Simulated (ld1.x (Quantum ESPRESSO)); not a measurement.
## Building the ultrasoft potential for Bi (LDA (PZ), scalar-relativistic).

bismuth, ultrasoft, made with ld1.x (Quantum ESPRESSO) 7.5 (LDA (PZ), scalar-relativistic). Core [Xe] 4f14 5d10, reference 6s2 6p3. Waves: 6s (bound): rcut 1.75, rcutus 1.90 bohr; 6s channel at 1.9 Ry: rcut 1.75, rcutus 1.90 bohr; 6p (bound): rcut 2.70, rcutus 3.05 bohr; 6p channel at 1.5 Ry: rcut 2.70, rcutus 3.05 bohr. Local part: all-electron potential smoothed inside 2.35 bohr (lloc = -2). Core correction: none. Augmentation charge: built from norm-conserving waves at rcut, not smoothed further.

All-electron outer shells of the reference configuration (LDA (PZ), scalar-relativistic, ld1.x):

```json
{"shell": "5p", "level (eV)": "-95.96", "outermost node (bohr)": "0.48", "outermost maximum (bohr)": "0.86"}
{"shell": "5d", "level (eV)": "-27.18", "outermost node (bohr)": "0.51", "outermost maximum (bohr)": "1.03"}
{"shell": "6s", "level (eV)": "-14.76", "outermost node (bohr)": "0.98", "outermost maximum (bohr)": "1.86"}
{"shell": "6p", "level (eV)": "-4.77", "outermost node (bohr)": "1.14", "outermost maximum (bohr)": "2.44"}
```

Problem. Is the overlap operator S = 1 + Σ q|β⟩⟨β| positive definite (Bessel basis up to 400 Ry)?

Solution. No: its lowest eigenvalue is -465.601, in the s channel, so the generalised eigenproblem breaks down once the basis is large enough.

Its largest configuration-test error is -47 meV (6s2 6p2). Test run stopped at test 2 of 9 (negative rho).

A Bessel basis up to 400 Ry misses an occupied level by 0.19 Ry, so cutoffs and ghosts were not judged. Its overlap operator is not positive definite in a basis up to 400 Ry (lowest eigenvalue s -465.60), so the file is unfit for use: the generalised eigenproblem breaks down once the basis is large enough, and its test numbers describe a broken file.

The calculation behind this took 1.3 s (wall time) on one thread (processor not recorded).
